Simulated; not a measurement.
C3H9ITi⁻, that is TiIMe3 with one electron more. Charge -1, multiplicity 2. Geometry PBE-D4/def2-SVPD; atoms count from 1.

```xyz
14

Ti   -0.265   -0.228   -0.468
I    -1.517   -1.309   -2.686
C     1.065   -1.662    0.385
H     0.592   -2.581    0.801
H     1.488   -1.089    1.247
H     1.922   -1.976   -0.253
C    -1.638    0.409    1.031
H    -2.415    1.140    0.713
H    -1.155    0.793    1.959
H    -2.162   -0.542    1.296
C     0.834    1.541   -0.917
H     0.269    2.366   -1.405
H     1.590    1.173   -1.653
H     1.392    1.964   -0.050
```

In the def2 sets I takes a core potential; there is no spin–orbit coupling.

Q: Estimate the Mulliken populations from the PBE0/def2-TZVPD orbitals of the program.

A: 
| atom | charge (e) | spin (α − β) | d electrons |
| --- | --- | --- | --- |
| Ti1 | 0.46 | 1.15 | 2.30 |
| I2 | -0.56 | -0.01 | – |
| C3 | -1.00 | -0.04 | – |
| H4 | 0.22 | 0.00 | – |
| H5 | 0.24 | -0.01 | – |
| H6 | 0.22 | 0.00 | – |
| C7 | -0.96 | -0.04 | – |
| H8 | 0.21 | 0.00 | – |
| H9 | 0.22 | 0.00 | – |
| H10 | 0.23 | -0.01 | – |
| C11 | -0.96 | -0.04 | – |
| H12 | 0.21 | 0.00 | – |
| H13 | 0.23 | -0.01 | – |
| H14 | 0.22 | 0.00 | – |
Mulliken values depend strongly on the basis. With diffuse functions, as here, like atoms can get unlike values, and bond orders can come out too low or too high.

Q: Where does the spin sit?

A: Summed by element: Ti 1.15, I -0.01, C -0.11, H -0.02, of 1 unpaired in all. Largest on single atoms: Ti1 1.15, C3 -0.04, C7 -0.04.

Q: And the Mayer bond orders between heavy atoms (over 0.3)?

A: Ti1–I2 0.74 (2.77 Å); Ti1–C3 0.87 (2.13 Å); Ti1–C7 0.87 (2.13 Å); Ti1–C11 0.87 (2.13 Å).
